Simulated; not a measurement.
Results of a calculation; reference values are marked as such.
All-electron atom: Cs3+ in [Kr] 4d10 5s2 5p3 6s1 (not the ground configuration). Level of theory: Dirac Kohn-Sham, OLYP, spin-unpolarised, spherical densities, point nucleus; open shells are shared between the two j in proportion to 2j + 1 (a radial shooting solver on a logarithmic mesh with Libxc functionals).

Normalised radial functions P(r) = r R(r) (large component), r in bohr:

r           4d3/2    6s1/2
0.003005   0.0001   0.0347
0.004072   0.0003   0.0429
0.005475   0.0005   0.0514
0.007421   0.0012   0.0597
0.009977   0.0026   0.0654
0.01341    0.0057   0.0660
0.01818    0.0125   0.0571
0.02444    0.0263   0.0349
0.03286    0.0536  -0.0025
0.04453    0.1064  -0.0522
0.05987    0.1952  -0.0954
0.0805     0.3299  -0.1054
0.1091     0.5034  -0.0529
0.1467     0.6473   0.0536
0.1988     0.6480   0.1492
0.2673     0.3775   0.1247
0.3593    -0.1762  -0.0436
0.487     -0.8284  -0.2175
0.6547    -1.1975  -0.1696
0.8803    -1.1098   0.1117
1.193     -0.7011   0.3552
1.604     -0.3088   0.2445
2.157     -0.0877  -0.1934
2.923     -0.0133  -0.5888
3.929     -0.0010  -0.5902
5.325     0.0000  -0.3102
7.16      0.0000  -0.0854
9.626     0.0000  -0.0096

4d3/2: eigenvalue -110.99 eV, 1 radial node at r = 0.331 bohr, <r> = 0.824 bohr, 90 % of the charge inside 1.24 bohr. 6s1/2: eigenvalue -20.555 eV, 5 radial nodes at r = 0.0323, 0.128, 0.337, 0.794, 1.92 bohr, <r> = 3.59 bohr, 90 % of the charge inside 5.07 bohr.

Run time: the calculation behind this took 0.14 s of wall time on one thread (processor not recorded).
